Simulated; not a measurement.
Start from `CC#CC[SiH3]` and change one atom or group to get `CC#C[O][GeH3]`.

PBE0-D4/def2-TZVP geometries, multiplicity 1.

Scalar relativity is left out up to krypton.

```tsv
property	`CC#CC[SiH3]`
HOMO–LUMO gap (PBE0/def2-TZVPP) / eV	7.58
HOMO–LUMO gap (B3LYP/def2-TZVPP) / eV	7.12
HOMO energy (ωB97M-V/def2-TZVPP) / eV	-9.16
HOMO energy (B3LYP/def2-TZVPP) / eV	-6.75
HOMO–LUMO gap (PBE/def2-TZVPP) / eV	5.63
HOMO energy (PBE/def2-TZVPP) / eV	-5.82
```

Problem. Give the same properties after the change, and the shifts. (Best estimate.)

Solution. The calculation gave: 
| property | `CC#C[O][GeH3]` | shift |
| --- | --- | --- |
| HOMO–LUMO gap (PBE0/def2-TZVPP) / eV | 6.14 | -1.44 |
| HOMO–LUMO gap (B3LYP/def2-TZVPP) / eV | 5.66 | -1.46 |
| HOMO energy (ωB97M-V/def2-TZVPP) / eV | -8.68 | 0.48 |
| HOMO energy (B3LYP/def2-TZVPP) / eV | -6.23 | 0.52 |
| HOMO–LUMO gap (PBE/def2-TZVPP) / eV | 4.00 | -1.63 |
| HOMO energy (PBE/def2-TZVPP) / eV | -5.22 | 0.60 |

With PBE0 the HOMO rises by 0.52 eV and the LUMO falls by 0.92 eV, so the gap narrows by about 1.44 eV. PBE moves the HOMO by 0.60 eV and ωB97M-V by 0.48 eV.

B3LYP here is the variant with VWN-RPA as its local correlation; programs differ in this.

Positive LUMOs are unbound, so they and the gaps depend on the basis.

Wall-clock times of runs on species here (11 to 13 atoms): PBE0-D4/def2-TZVPP single point (2 runs), 3.2 to 3.3 s each; B97M-V/def2-TZVPP single point, 10 s; PBE0-D4/def2-TZVP relaxation (2 runs), 26 to 28 s each; PBE0-D4/def2-TZVP vibrational analysis, 3.1 min. They ran on 4 threads of Arm Neoverse V1. The hosts were shared with other jobs. The program was a development build.
